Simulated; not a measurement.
Reaction (hydrogenolysis of a C–C bond): `C[CH2][GeH2][Cl]` + H₂ → `[CH3][GeH2][Cl]` + CH₄

Program: an electronic-structure code. Geometries: PBE0-D4/def2-TZVP. ΔE: electronic, gas phase. CCSD(T)/CBS adds triple-zeta CCSD(T) − MP2 to the extrapolated MP2 energy (def2 sets, frozen cores). This one scheme is used for every species. DFT in def2-TZVPP. B3LYP here is the variant with VWN-RPA as its local correlation; programs differ in this. For Ge outer-core shells are correlated without core-valence functions, which leaves a few kJ/mol of doubt a bond. Scalar relativity is left out up to krypton. One conformer a species, not always the lowest.

`C[CH2][GeH2][Cl]`:

```xyz
11

C    -0.498   -1.327   -0.254
C    -0.521   -0.054    0.579
Ge    0.624    1.351   -0.138
Cl    2.650    0.582   -0.159
H    -0.853   -1.147   -1.272
H    -1.138   -2.096    0.186
H     0.512   -1.736   -0.324
H    -1.532    0.360    0.645
H    -0.190   -0.246    1.603
H     0.291    1.696   -1.599
H     0.655    2.616    0.734
```

H₂:

```xyz
2

H    -0.033   -0.262    0.263
H     0.033    0.262   -0.263
```

`[CH3][GeH2][Cl]`:

```xyz
8

C     1.036   -0.039    0.245
Ge   -0.807    0.151   -0.330
Cl   -2.014   -1.139    0.921
H     1.353   -1.076    0.135
H     1.129    0.252    1.291
H     1.683    0.598   -0.361
H    -1.031   -0.321   -1.774
H    -1.349    1.574   -0.127
```

CH₄:

Cartesian coordinates in Å:
```
C 0.000 0.000 0.000
H -0.961 0.254 0.446
H 0.425 0.884 -0.476
H -0.141 -0.782 -0.746
H 0.677 -0.356 0.775
```

| level | ΔE (kcal/mol) |
| --- | --- |
| B3LYP | -21.0 |
| BHLYP | -21.4 |
| LC-ωPBE | -19.7 |
| SCS-MP2/def2-TZVPP | -18.2 |

Task: What does CCSD(T)/CBS give? (Estimate.)

Result: the program gave: -17.7 kcal/mol. The listed levels differ from it by -3.3, -3.7, -2.0, -0.5 kcal/mol.

Largest T1 diagnostic among the species: 0.010.

The D4 term adds +2.3 kcal/mol with B3LYP and +1.3 kcal/mol with PBE0; it sums over pairs of atoms, weighted by their polarisabilities, and B3LYP, whose exchange is more repulsive, gets the larger term. Leaving LDA and LC-ωPBE aside and taking each functional with its dispersion term where it has one, the values, not all of them listed here, spread over 3.9 kcal/mol, from B97M-V to revPBE-D4. LDA lies +2.1 kcal/mol from PBE without D4. In def2-TZVPP, CCSD(T) changes the Hartree–Fock value by +4.9 kcal/mol (the triples alone add +0.9 kcal/mol) and MP2 changes it by +5.7 kcal/mol.

CCSD(T)/CBS has its own doubt, a few kJ/mol and more with outer-core shells, so smaller differences from it don't rank the levels.

Wall-clock times of runs on species here (2 to 11 atoms): revPBE-D4/def2-TZVPP single point (4 runs), 0.1 to 2.5 s each on 2 to 4 threads; PBE-D4/def2-TZVPP single point (4 runs), 0.1 to 2.7 s each on 2 to 4 threads; LC-wPBE/def2-TZVPP single point, 2.4 s on 4 threads; B97M-V/def2-TZVPP single point (4 runs), 0.15 to 11 s each on 2 to 4 threads; CCSD(T)/def2-TZVPP single point (4 runs), 0.1 s to 2.5 min each on 2 to 4 threads; PBE0-D4/def2-TZVP vibrational analysis (4 runs), 0.15 s to 2.3 min each on 2 to 4 threads. The processor wasn't recorded. The program was a development build.
